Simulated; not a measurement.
Results of a calculation; reference values are marked as such.
Question: All-electron atom: Pa2.75+ in [Rn] 5f1.25 6d1 (fractional occupations, a model configuration). Level of theory: scalar-relativistic Kohn-Sham, BLYP, spin-unpolarised, spherical densities, finite nucleus; Fermi nuclear charge, rms radius 5.6995 fm (a radial shooting solver on a logarithmic mesh with Libxc functionals). Some entries of the table are withheld. Estimate them.

orbital  occ.  eigenvalue (hartree)  r(max) (bohr)  <1/r> (bohr^-1)
1s          2             -4149.777            (1)            120.2
2s          2             -773.4612            (2)            28.33
2p          6                   (3)        0.04184            23.82
3s          2             -195.1802         0.1390            10.46
3p          6             -159.5586         0.1414              (4)
3d         10             -128.0133         0.1155            8.530
4s          2             -49.98851         0.3097            4.559
4p          6             -38.33999         0.3304            4.023
4d         10             -26.40235         0.3337            3.633
4f         14             -13.68326         0.2907            3.287
5s          2             -11.67109         0.6462            2.046
5p          6              -8.09042         0.7176            1.768
5d         10              -4.26764         0.8143            1.461
6s          2              -2.48023          1.376           0.8823
6p          6                   (5)          1.631           0.7135
5f       1.25              -0.88682          1.094              (6)
6d          1              -0.76443          2.239           0.4857

Answer: 
(1) 1s r(max) (bohr): 0.008290
(2) 2s r(max) (bohr): 0.04913
(3) 2p eigenvalue (hartree): -645.5808
(4) 3p <1/r> (bohr^-1): 9.182
(5) 6p eigenvalue (hartree): -1.59767
(6) 5f <1/r> (bohr^-1): 0.9119

Cost: the run behind this took 0.14 s (wall time) on one thread (processor not recorded).
